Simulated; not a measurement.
Reactions of `CC(=O)O[SiH2]Cl`.

Program: an electronic-structure code. Geometries: PBE0-D4/def2-TZVP. ΔE: electronic, gas phase. CCSD(T)/CBS is the MP2 limit (def2-TZVPP, def2-QZVPP) plus CCSD(T) − MP2 in def2-TZVPP, frozen cores. This one scheme is used for every species. Double bonds are as drawn, so ΔE can hold a change between cis and trans. DFT in def2-TZVPP. Each species was taken in one conformer, which may not be the lowest.

```csv
reaction,MP2/CBS(def2) (kJ/mol),ωB97X-V (kJ/mol),r2SCAN-D4 (kJ/mol),CCSD(T)/CBS(def2) (kJ/mol)
`CC(=O)O[SiH2]Cl` → `Cl[SiH2]OC1CO1`,179,174,182,179
`CC(=O)O[SiH2]Cl` + `C1C[SiH2]1` → `Cl[SiH2][SiH]1CC1` + acetic acid,84,78,73,80
`CC(=O)O[SiH2]Cl` + `N=CO` → `O/C=N/[SiH2]Cl` + acetic acid,21,22,19,25
`CC(=O)O[SiH2]Cl` + propane → `CCC[SiH2]Cl` + acetic acid,88,86,87,88
`CC(=O)O[SiH2]Cl` → acetic acid + `[SiH]Cl`,305,293,297,285
`CC(=O)O[SiH2]Cl` + CH₃OH → `CO[SiH2]OC(C)=O` + HCl,-4,-6,-4,-7
`CC(=O)O[SiH2]Cl` + `C[SiH2][SiH2][AlH2]` → `CC(=O)O[SiH3]` + `C[SiH2][SiH]([AlH2])Cl`,15,16,19,16
`CC(=O)O[SiH2]Cl` + `COB1C[SiH2]1` → `CO[SiH2]OC(C)=O` + `ClB1C[SiH2]1`,40,45,43,41
`CC(=O)O[SiH2]Cl` + CH₄ → `C[SiH2]OC(C)=O` + HCl,107,102,104,102
`CC(=O)O[SiH2]Cl` → `O[SiH2]/C(O)=C\Cl`,227,239,235,225
```

Largest T1 diagnostic: 0.015, for `CC(=O)O`.

Wall times of runs on species here: CCSD(T)/def2-TZVPP single point (21 runs), 0.25 s to 22 min each. They ran on 2 to 4 threads of various AMD EPYC, Arm Neoverse and Intel Xeon processors (where recorded), plus one NVIDIA H100 GPU for 2 of the runs. Some shared hosts and GPUs; development build.
